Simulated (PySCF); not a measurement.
Isomers of C5H3NO2, one GFN2-xTB conformer each. Single-point energies are computed at CAM-B3LYP/def2-SVPD (PySCF, gas phase, no added dispersion term), electronic only.

| SMILES | GFN2-xTB relative energy (kJ/mol) |
| --- | --- |
| N#CCC#CC(=O)O | 0.0 |
| C#CC(=O)OCC#N | 50.7 |

Conformers: `[N:1]#[C:2][CH2:3][C:4]#[C:5][C:6](=[O:7])[OH:8]` with C5–C6–O8–H -179°; `[CH:1]#[C:2][C:3](=[O:4])[O:5][CH2:6][C:7]#[N:8]` with C2–C3–O5–C6 180°, C3–O5–C6–C7 106°.

What does CAM-B3LYP/def2-SVPD give for the same structures?

| SMILES | CAM-B3LYP/def2-SVPD E (Eh) | CAM-B3LYP/def2-SVPD (kJ/mol) | GFN2-xTB (kJ/mol) | point group |
| --- | --- | --- | --- | --- |
| N#CCC#CC(=O)O | -397.00734 | 0.0 | 0.0 | C1 |
| C#CC(=O)OCC#N | -396.98228 | 65.8 | 50.7 | C1 |

Both levels put the same isomer lowest. As drawn, the lower has an O–H bond, which the higher lacks.

Which frontier levels, dipoles and rotational constants go with these structures?

| SMILES | HOMO (eV, CAM-B3LYP/def2-SVPD) | LUMO (eV) | dipole (D) | A, B, C (MHz) |
| --- | --- | --- | --- | --- |
| N#CCC#CC(=O)O | -10.04 | -0.71 | 2.92 | 5891, 827.7, 772.5 |
| C#CC(=O)OCC#N | -10.37 | -0.84 | 3.83 | 5214, 1102, 1022 |

Run times: of two timed runs behind this (TDDFT CAM-B3LYP/def2-SVPD; inputs of 11 atoms), the shorter took 23 s of wall time and the longer 49 s, on one thread of Arm Neoverse N1 (where recorded). Some hosts were shared with other jobs, which can slow a run.
